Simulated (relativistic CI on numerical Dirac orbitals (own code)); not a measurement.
# No3+: resonant inelastic scattering at the O4,5 edge

Computed with this model: Dirac-Coulomb-Breit CI, separate exchange-only KLI orbitals for each configuration, model QED, Kramers-Heisenberg scattering through one core-hole configuration in a parametric crystal field, unscaled Slater integrals; configurations [Rn] 5f13 → [Xe] 4f14 5d9 5f14 6s2 6p6; 300 K; core-hole width 1 eV; summed over polarisations. Incident energies are the highest absorption maxima for each field (at most a few, so the weaker spin-orbit partner edge can be absent), on the computed scale of the free ion. Intensities are in per cent of the strongest line above 0.02 eV; levels within 1 cm⁻¹ are merged; final levels count from the ground level, the first row holds all elastic scattering, lines under 0.4 are left out and each table stops after 24 rows. The scale of the Slater integrals is a model choice and moves the terms in proportion.

Field parameters in Wybourne normalisation; cubic f-shell fields have B⁴₄ = √(5/14) B⁴₀ and B⁶₄ = −√(7/2) B⁶₀. The field is a parameter set, without covalency.

S is read from ⟨S²⟩ = S(S + 1).

Oh, B40 = -3900, B60 = 1700 cm⁻¹:

```tsv
Final level (eV)	Degeneracy	Irrep	S	147 eV
0.000	2	Γ7	0.50	96.1
0.194	2	Γ6	0.50	20.9
0.207	4	Γ8	0.50	100.0
2.354	2	Γ7	0.50	5.2
2.479	4	Γ8	0.50	7.9
```

Oh, B40 = 4200, B60 = 880 cm⁻¹:

| Final level (eV) | Degeneracy | Irrep | S | 146.9 eV |
| --- | --- | --- | --- | --- |
| 0.000 | 2 | Γ6 | 0.50 | 73.3 |
| 0.123 | 4 | Γ8 | 0.50 | 100.0 |
| 0.226 | 2 | Γ7 | 0.50 | 17.4 |
| 2.352 | 4 | Γ8 | 0.50 | 7.2 |
| 2.497 | 2 | Γ7 | 0.50 | 3.9 |

For the first field the strongest loss at the lowest incident energy is the level at 0.21 eV (S = 0.50, against 0.50 in the thermal ground state).
